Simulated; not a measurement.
Two isomers of C3H8Sn: A = `C[CH2][Sn][CH3]`, B = `C=[CH][SnH2][CH3]`.

Gas-phase electronic energies from the program, PBE0-D4/def2-TZVP geometries. CBS: MP2 limit from def2 TZ/QZ plus the TZ coupled-cluster correction, frozen cores. Functionals use def2-TZVPP. def2 core potentials past Kr. For Sn outer-core shells are correlated without core-valence functions, which leaves a few kJ/mol of doubt a bond. One conformer a species, not always the lowest.

A:

Z-matrix (Å, degrees):
```
C
C 1 1.520
H 1 1.093 2 111.8
H 1 1.096 2 112.1 3 120.4
H 1 1.094 2 111.7 3 -119.7
Sn 2 2.204 1 118.8 3 57.9
H 2 1.095 1 111.3 3 -177.3
H 2 1.101 1 110.5 3 -61.3
C 6 2.189 2 95.9 1 -22.0
H 9 1.095 6 110.1 2 59.2
H 9 1.090 6 112.0 2 -179.3
H 9 1.095 6 109.6 2 -58.3
```

B:

```xyz
12

C     2.026   -0.134    0.185
C     1.143   -1.118    0.069
Sn   -0.947   -0.762   -0.119
C    -1.269    1.352   -0.068
H     1.732    0.913    0.192
H     3.093   -0.324    0.281
H     1.505   -2.144    0.070
H    -1.519   -1.421   -1.594
H    -1.785   -1.528    1.164
H    -0.738    1.832   -0.891
H    -0.909    1.763    0.875
H    -2.333    1.570   -0.163
```

Task: Which isomer does CCSD(T)/CBS put lower? Give the gap. (Estimate.)

Result: the program gave: A, by 64.4 kJ/mol.

Task: Give E(B) − E(A) in kJ/mol with MP2/def2-TZVPP, BLYP-D4, B2PLYP, r2SCAN-D4, PBE-D4, CCSD(T)/def2-TZVPP, CCSD/def2-TZVPP. (An estimate is asked.)

Result: Computed: MP2/def2-TZVPP 72.7, BLYP-D4 83.4, B2PLYP 73.4, r2SCAN-D4 71.9, PBE-D4 83.1, CCSD(T)/def2-TZVPP 59.5, CCSD/def2-TZVPP 62.2. None reverses the order clearly.

Task: Does the order hold for the free energy at 298.15 K (harmonic terms from PBE0-D4)? (Best estimate.)

Result: the program gave: Yes: G(B) − G(A) = +47.3 kJ/mol, for one conformer each. Modes under 60 cm⁻¹, often nearly free rotors, make the harmonic entropy too high.

Largest T1 diagnostic: 0.013.

In def2-TZVPP, CCSD(T) changes the Hartree–Fock value by +7.0 kJ/mol (the triples alone add −2.7 kJ/mol) and MP2 changes it by +20.2 kJ/mol. Leaving LDA and LC-ωPBE aside and taking each functional with its dispersion term where it has one, the values, not all of them listed here, spread over 33.8 kJ/mol, from B97M-V to revPBE-D4.

Wall times of runs on species here (12 atoms): revPBE-D4/def2-TZVPP single point (2 runs), 1.4 to 2.1 s each; PBE-D4/def2-TZVPP single point (2 runs), 1.8 to 2.4 s each; PBE0-D4/def2-TZVPP single point (2 runs), 2 to 2.7 s each; r2SCAN-D4/def2-TZVPP single point (2 runs), 2.7 to 4.5 s each; PBE0-D4/def2-TZVP relaxation (2 runs), 16 to 62 s each; CCSD(T)/def2-TZVPP single point (2 runs), 96 s to 3.1 min each. They ran on 4 threads of Arm Neoverse V2 or Intel Xeon Platinum 8581C. The hosts were shared with other jobs. The program was a development build.
